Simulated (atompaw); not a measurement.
# boron PAW (atompaw): all-electron and pseudo phase curves

```
Element                 : B (Z = 5)
Generator               : atompaw 4.2.0.5
Type                    : PAW
Functional              : PBE
Relativity              : scalar-relativistic
Frozen core             : [He]
Valence charge          : 3
Reference configuration : 2s1 2p0 (charge +2)
Partial waves           : 2s (bound): rc 1.50 bohr; 2s channel at 0.25 Ry: rc 1.95 bohr; 2p (bound, empty): rc 1.95 bohr; 2p channel at 0.4 Ry: rc 1.95 bohr; 3d channel at 0.05 Ry: rc 1.95 bohr
Local potential         : ultrasoft scheme with l = 3 at -0.5 Ry, radius 1.65 bohr
Core correction         : smooth core density matched at 1.65 bohr
Augmentation charge     : sinc compensation charge, radius 1.90 bohr; PAW radius 1.95 bohr; waves and projectors: custom polynom2 7 10 vanderbiltortho
```

The phase is arctan(r·u′/u) with u = r·R(r), unwrapped; energies in Ry, scanned from -4 to 5 Ry. A pole is an energy at which the radial function vanishes at the test radius. The pseudo phase is shifted by a multiple of π to meet the all-electron one at the reference energy, and phase errors are pseudo minus all-electron; the curves can meet again beyond the range given. Levels narrower than the energy grid can be missing from the lists of poles.

```
channel  radius (bohr)  reference energy (Ry)  poles, all-electron  poles, pseudo  unbroken range about the reference energy with phases within 0.05 rad  phase error 1 Ry above the reference energy (rad)
      s           1.95                  -2.31                -0.69          -0.69                                                              below 3.3                                             -0.000
      p           1.95                  -1.87                -0.67          -0.67                                                              below 2.8                                             +0.000
      d           1.95                   0.05                 3.99           4.24                                                        the whole range                                             +0.009
```

Phases in the d channel:

| E (Ry) | all-electron | pseudo |
| --- | --- | --- |
| -4.00 | 1.290 | 1.293 |
| -3.52 | 1.268 | 1.272 |
| -3.04 | 1.242 | 1.245 |
| -2.56 | 1.208 | 1.212 |
| -2.08 | 1.164 | 1.167 |
| -1.60 | 1.101 | 1.104 |
| -1.12 | 1.008 | 1.010 |
| -0.64 | 0.855 | 0.857 |
| -0.16 | 0.578 | 0.578 |
| 0.32 | 0.067 | 0.068 |
| 0.80 | -0.570 | -0.563 |
| 1.28 | -0.994 | -0.983 |
| 1.76 | -1.220 | -1.208 |
| 2.24 | -1.351 | -1.338 |
| 2.72 | -1.436 | -1.422 |
| 3.20 | -1.497 | -1.482 |
| 3.68 | -1.544 | -1.527 |
| 4.16 | -1.584 | -1.565 |
| 4.64 | -1.620 | -1.598 |

The atompaw run behind this needed 0.37 s (wall time) on one thread (processor not recorded).
